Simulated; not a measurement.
The table gives one normalised radial function P(r) = r R(r) of Lv in [Rn] 5f14 6d10 7s2 7p4 (r in bohr). Calculated with a radial shooting solver on a logarithmic mesh with Libxc functionals: scalar-relativistic Kohn-Sham, BLYP, spin-unpolarised, spherical densities, finite nucleus; Fermi nuclear charge, rms radius 6.12 fm (estimated from 0.836 A^(1/3) + 0.57 fm).

| r | P |
|---|---|
| 0.002518 | 0.0892 |
| 0.002955 | 0.0884 |
| 0.003468 | 0.0855 |
| 0.00407 | 0.0802 |
| 0.004776 | 0.0719 |
| 0.00556 | 0.0609 |
| 0.006524 | 0.0456 |
| 0.007656 | 0.0265 |
| 0.008985 | 0.0037 |
| 0.01054 | -0.0223 |
| 0.01237 | -0.0499 |
| 0.01452 | -0.0773 |
| 0.01704 | -0.1012 |
| 0.02 | -0.1179 |
| 0.02347 | -0.1229 |
| 0.02754 | -0.1118 |
| 0.03232 | -0.0819 |
| 0.03792 | -0.0331 |
| 0.0445 | 0.0298 |
| 0.05222 | 0.0960 |
| 0.06129 | 0.1492 |
| 0.07192 | 0.1702 |
| 0.0844 | 0.1432 |
| 0.09904 | 0.0643 |
| 0.1162 | -0.0509 |
| 0.1364 | -0.1648 |
| 0.1601 | -0.2275 |
| 0.1878 | -0.1974 |
| 0.2204 | -0.0674 |
| 0.2587 | 0.1183 |
| 0.3035 | 0.2734 |
| 0.3562 | 0.3076 |
| 0.418 | 0.1793 |
| 0.4906 | -0.0697 |
| 0.5757 | -0.3249 |
| 0.6756 | -0.4558 |
| 0.7928 | -0.3848 |
| 0.9229 | -0.1401 |
| 1.083 | 0.2184 |
| 1.271 | 0.5611 |
| 1.492 | 0.7890 |
| 1.75 | 0.8596 |
| 2.054 | 0.7888 |
| 2.41 | 0.6290 |
| 2.829 | 0.4411 |
| 3.319 | 0.2724 |
| 3.895 | 0.1472 |
| 4.571 | 0.0688 |
| 5.364 | 0.0273 |
| 6.295 | 0.0090 |
| 7.387 | 0.0024 |
| 8.669 | 0.0005 |
| 10.17 | 0.0001 |

Which n and l does it have? It may be an empty orbital.

Answer. n = 7, l = 0: the number of nodes gives n - l - 1 = 6, the rise at small r (about r^(l+1), flatter next to the nucleus through relativity) gives l, and the extent must fit the shell. The curve is that of 7s. 7s: eigenvalue -21.320 eV, 6 radial nodes at r = 0.00920, 0.0414, 0.109, 0.234, 0.471, 0.985 bohr, <r> = 1.96 bohr, 90 % of the charge inside 2.81 bohr.

The run behind this took 0.2 s of wall time on one thread (processor not recorded).
